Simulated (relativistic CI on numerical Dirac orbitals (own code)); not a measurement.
Radial Dirac CI calculation of Ra²⁺.

Command:

```sh
python run_levels.py task.json out
```

Input:

```
atom Ra  Z=88  charge=2  electrons=86
nucleus A=226  rms_radius_fm=5.7211
hamiltonian dirac-coulomb  breit=on  qed=on  c_scale=1
orbitals kli  potential=per-configuration
slater_scale 1
correlation none
mixing on
grid step=0.0125 r_max=107.9
scf mixing=0.4 start=green max_iterations=150 tolerance=2e-08 node_fill=0.2
configurations
  [Xe] 4f14 5d10 6s2 6p6
  [Xe] 4f14 5d10 6s2 6p5 6d
  [Xe] 4f14 5d10 6s2 6p5 6f
  [Xe] 4f14 5d10 6s2 6p4 6d2
  [Xe] 4f14 5d10 6s2 6p5 7s
end
```

Output:

```
SCF 1: [Xe] 4f14 5d10 6s2 6p6
 iter      energy (Ha)   residual   last orbital (Ha)
    1    -24987.335338   3.00e+00     -1.87829
    2    -25023.909519   1.01e+00     -1.25441
    3    -25027.031746   3.12e-01     -1.11477
    4    -25027.341845   1.19e-01     -1.17477
    5    -25027.320541   2.55e-02     -1.15509
    6    -25027.308769   7.43e-03     -1.14632
    7    -25027.313249   9.87e-04     -1.14918
    8    -25027.312605   2.57e-04     -1.14883
    9    -25027.312715   5.39e-05     -1.14888
   10    -25027.312740   1.73e-06     -1.14890
   11    -25027.312741   3.16e-07     -1.14890
   12    -25027.312741   6.63e-09     -1.14890
SCF 2: [Xe] 4f14 5d10 6s2 6p5 6d
 iter      energy (Ha)   residual   last orbital (Ha)
    1    -24987.151613   2.98e+00     -0.91490
    2    -25023.275693   1.01e+00     -0.60133
    3    -25026.379350   3.14e-01     -0.54599
    4    -25026.683476   1.11e-01     -0.57237
    5    -25026.667843   3.61e-02     -0.56451
    6    -25026.652582   6.74e-03     -0.55838
    7    -25026.655946   6.31e-04     -0.55949
    8    -25026.656362   2.17e-04     -0.55958
    9    -25026.656241   3.03e-05     -0.55955
   10    -25026.656255   1.16e-06     -0.55956
   11    -25026.656255   9.85e-08     -0.55956
   12    -25026.656255   6.42e-08     -0.55956
   13    -25026.656255   1.42e-09     -0.55956
SCF 3: [Xe] 4f14 5d10 6s2 6p5 6f
 iter      energy (Ha)   residual   last orbital (Ha)
    1    -24987.476362   2.95e+00     -0.31336
    2    -25022.920258   1.01e+00     -0.26732
    3    -25026.056400   3.08e-01     -0.24167
    4    -25026.357767   5.49e-02     -0.23975
    5    -25026.322864   8.69e-03     -0.23779
    6    -25026.324675   6.49e-03     -0.23652
    7    -25026.327693   1.62e-03     -0.23636
    8    -25026.328416   6.22e-04     -0.23612
    9    -25026.328658   1.25e-04     -0.23599
   10    -25026.328740   1.43e-05     -0.23597
   11    -25026.328742   1.67e-06     -0.23597
   12    -25026.328742   5.18e-07     -0.23597
   13    -25026.328742   1.73e-07     -0.23597
   14    -25026.328742   8.35e-08     -0.23597
   15    -25026.328742   7.89e-09     -0.23597
SCF 4: [Xe] 4f14 5d10 6s2 6p4 6d2
 iter      energy (Ha)   residual   last orbital (Ha)
    1    -24986.916049   2.95e+00     -0.91490
    2    -25022.586640   1.01e+00     -0.61074
    3    -25025.679882   3.18e-01     -0.56711
    4    -25025.977597   9.96e-02     -0.60438
    5    -25025.970106   5.56e-02     -0.59850
    6    -25025.948392   7.60e-03     -0.58783
    7    -25025.951424   2.29e-03     -0.58905
    8    -25025.952651   1.38e-04     -0.58939
    9    -25025.952584   3.93e-06     -0.58936
   10    -25025.952583   8.11e-07     -0.58937
   11    -25025.952583   5.95e-07     -0.58937
   12    -25025.952582   7.77e-08     -0.58937
   13    -25025.952582   1.32e-09     -0.58937
SCF 5: [Xe] 4f14 5d10 6s2 6p5 7s
 iter      energy (Ha)   residual   last orbital (Ha)
    1    -24987.611044   2.96e+00     -0.79132
    2    -25023.278541   1.01e+00     -0.62818
    3    -25026.405290   3.12e-01     -0.58592
    4    -25026.708955   1.12e-01     -0.59634
    5    -25026.693074   3.80e-02     -0.59158
    6    -25026.676786   6.27e-03     -0.58708
    7    -25026.680126   2.99e-04     -0.58760
    8    -25026.680429   3.08e-04     -0.58763
    9    -25026.680288   2.00e-05     -0.58758
   10    -25026.680280   3.31e-06     -0.58758
   11    -25026.680279   1.64e-06     -0.58758
   12    -25026.680278   3.66e-08     -0.58758
   13    -25026.680278   3.00e-09     -0.58758
orbital energies (Ha): 5s -9.3528  5p1/2 -7.4113  5p3/2 -6.0054  5d3/2 -3.1925  5d5/2 -2.9949  6s -1.8610  6p1/2 -1.3520  6p3/2 -1.1489
configuration averages (Ha): Dirac-Coulomb, Breit, QED
  6p6                         -25027.312741   31.893355   22.261368
  6p5 6d                      -25026.656255   31.891806   22.261269
  6p5 6f                      -25026.328742   31.891825   22.261397
  6p4 6d2                     -25025.952582   31.890089   22.261135
  6p5 7s                      -25026.680278   31.892301   22.261969
levels: no., configuration, term, J, E (cm-1), weight
   1 6p6                    1S   0                0.0  0.98
   2 6p5 6d                 3P*  0           122935.6  0.99
   3 6p5 6d                 3P*  1           124670.4  0.74
   4 6p5 7s                 3P*  2           125657.1  0.66
   5 6p5 6d                 3F*  4           130628.3  1.00
   6 6p5 6d                 3F*  3           132171.7  0.63
   7 6p5 7s                 1P*  1           132735.8  0.54
   8 6p5 6d                 3D*  2           133966.9  0.33
   9 6p5 6d                 1D*  2           135761.8  0.54
  10 6p5 6d                 3D*  3           139170.6  0.63
  11 6p5 6d                 3D*  1           155797.9  0.63
  12 6p5 7s                 3P*  0           179782.7  0.99
  13 6p5 7s                 3P*  1           180786.1  0.63
  14 6p5 6d                 3F*  2           180798.6  0.69
lowest total energy -24973.194385 Ha
end: converged
```

Against the reference input this run has: node fill of the KLI weights 0.2. The reference run ends at -24973.187335 Ha with Breit and QED terms.

With so few configurations and no correlation, terms lie too far apart (by 10 to 50 % or more near neutrality), their order can be wrong, and levels of other configurations are missing.
